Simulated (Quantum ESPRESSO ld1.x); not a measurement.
Ho4+, configuration [Xe] 4f9 (the NIST ground configuration). Calculated with ld1.x of Quantum ESPRESSO 7.5: Dirac Kohn-Sham, LDA (Slater exchange, Perdew-Zunger correlation), spin-unpolarised, spherical densities, point nucleus; open shells are shared between the two j in proportion to 2j + 1; speed of light set to 274.072 atomic units (2 times the physical value, a model run).

Unscreened Slater integrals over Kohn-Sham orbitals (hartree). Large and small components are both included.

integral,value
"F0(4f7/2,4f7/2)",1.2738
"F2(4f7/2,4f7/2)",0.61062
"F4(4f7/2,4f7/2)",0.38409
"F6(4f7/2,4f7/2)",0.27660
"F0(4f7/2,4f5/2)",1.2757
"F2(4f7/2,4f5/2)",0.61156
"F4(4f7/2,4f5/2)",0.38470
"G2(4f7/2,4f5/2)",0.61114
"G4(4f7/2,4f5/2)",0.38444
"G6(4f7/2,4f5/2)",0.27686
"F0(4f7/2,5p3/2)",0.76123
"F2(4f7/2,5p3/2)",0.24906
"G2(4f7/2,5p3/2)",0.11379
"G4(4f7/2,5p3/2)",0.091326
"F0(4f7/2,5p1/2)",0.77000
"G4(4f7/2,5p1/2)",0.094625
"F0(4f5/2,4f5/2)",1.2776
"F2(4f5/2,4f5/2)",0.61251
"F4(4f5/2,4f5/2)",0.38530
"F0(4f5/2,5p3/2)",0.76161
"F2(4f5/2,5p3/2)",0.24855
"G2(4f5/2,5p3/2)",0.11311
"G4(4f5/2,5p3/2)",0.090864
"F0(4f5/2,5p1/2)",0.77040
"G2(4f5/2,5p1/2)",0.11768
"F0(5p3/2,5p3/2)",0.62684
"F2(5p3/2,5p3/2)",0.34000
"F0(5p3/2,5p1/2)",0.63108
"G2(5p3/2,5p1/2)",0.34201
"F0(5p1/2,5p1/2)",0.63543

The run behind this took 1.1 s (wall time) on one thread of Intel Xeon at 2.6 GHz. The host was shared with other jobs, which can slow a run.
